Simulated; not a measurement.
Coupled-cluster diagnostics for SiF2Me2 (C2H6F2Si).

Geometry of the singlet (PBE0-D4/def2-SVP):

```xyz
11

Si   -0.503   -0.375    0.168
F    -2.059   -0.173   -0.242
F    -0.466   -1.712    1.088
C     0.035    1.067    1.194
H     0.002    1.999    0.610
H     1.064    0.927    1.558
H    -0.624    1.186    2.067
C     0.482   -0.681   -1.367
H     1.544   -0.843   -1.128
H     0.414    0.176   -2.055
H     0.110   -1.572   -1.893
```

Correlated methods freeze 9 core orbitals.

Problem. Estimate the CCSD(T) correlation energy, the shares of MP2 and (T), T1 and the reference's ⟨S²⟩ for: charge 0, singlet, own geometry in def2-TZVP; and the rough time on 4 threads of Intel Xeon on a shared host.

Solution. 
| state | basis | correlation (eV) | MP2 share (%) | (T) share (%) | T1 | ⟨S²⟩ (pure) | wall time |
| --- | --- | --- | --- | --- | --- | --- | --- |
| charge 0, singlet, own geometry | def2-TZVP | -27.890 | 93.4 | 3.1 | 0.011 | 0.00 (0.00) | 96 s |
Customary marks for T1 are 0.02 (closed shells), 0.045 (open shells) and about 0.05 (3d metals). T1 stays under 0.02 throughout.
